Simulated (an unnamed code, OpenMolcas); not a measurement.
The same job for the unnamed code

This OpenMolcas 26.06 job computes C2H6BFN (SMILES [CH2]N(C)BF):

job.inp:
```
&GATEWAY
BasLib = $CurrDir
Coord
11
angstrom
C        0.701600      -0.104700       1.290600
N        0.130900      -0.117000       0.039400
C       -0.917500       0.860900      -0.196900
B        0.535300      -1.024300      -0.960300
F       -0.055300      -0.989500      -2.159600
H        1.484100      -0.813100       1.510600
H        0.353500       0.610300       2.019600
H       -1.295100       0.759800      -1.211800
H       -1.742000       0.710000       0.505000
H       -0.528600       1.873800      -0.062400
H        1.398600      -1.823200      -0.753800
Basis = def2-SVP
Group = NoSym
&SEWARD
GridInput
Grid=UltraFine
End of Grid
&SCF
UHF
Spin = 2
KSDFT = HYB_GGA_XC_BHANDHLYP
Thresholds = 1e-10 1e-07 1e-07 1e-05
PrOrbitals = 1 2
&ALASKA
```

```bash
$ export MOLCAS_MEM=1860
$ pymolcas job.inp > job.log
```

(Basis files named in the input come from the Basis Set Exchange and aren't shown.)

The coordinates come from a PBE0-D4/def2-TZVP relaxation. This is one conformer, not always the lowest.

It gives a total energy of -258.978590 Eh.

Problem. How is this level of theory, on these atoms, set up in the unnamed code as an input file of the program's own, asking for the energy?

Solution. One way, which was run:

in.yaml:
```yaml
crystal:
  periodic: [false, false, false]
  atoms:
    - {symbol: C, position_ang: [0.701600, -0.104700, 1.290600]}
    - {symbol: N, position_ang: [0.130900, -0.117000, 0.039400]}
    - {symbol: C, position_ang: [-0.917500, 0.860900, -0.196900]}
    - {symbol: B, position_ang: [0.535300, -1.024300, -0.960300]}
    - {symbol: F, position_ang: [-0.055300, -0.989500, -2.159600]}
    - {symbol: H, position_ang: [1.484100, -0.813100, 1.510600]}
    - {symbol: H, position_ang: [0.353500, 0.610300, 2.019600]}
    - {symbol: H, position_ang: [-1.295100, 0.759800, -1.211800]}
    - {symbol: H, position_ang: [-1.742000, 0.710000, 0.505000]}
    - {symbol: H, position_ang: [-0.528600, 1.873800, -0.062400]}
    - {symbol: H, position_ang: [1.398600, -1.823200, -0.753800]}
basis:
  gaussian:
    orbitals: def2-SVP
magnetization:
  spin_polarized: true
  initial_magnetization: 1
hamiltonian:
  xc: {name: BHLYP}
accuracy: high
output:
  orbitals: {seedname: orbitals}
```

```bash
$ dft run in.yaml --threads 1 --pin off --max-ram 3480MiB --events-out events.jsonl --progress --plain --runs-dir runs
```

Its energy is -258.978590 Eh, the same as the first but for the last digit, at most.

Wall times with 11 atoms in the input: unnamed code, 17 s on one thread of Arm Neoverse V1. The times give a sense of scale. The hosts were shared, so the times are rough. The unnamed code was a development build.
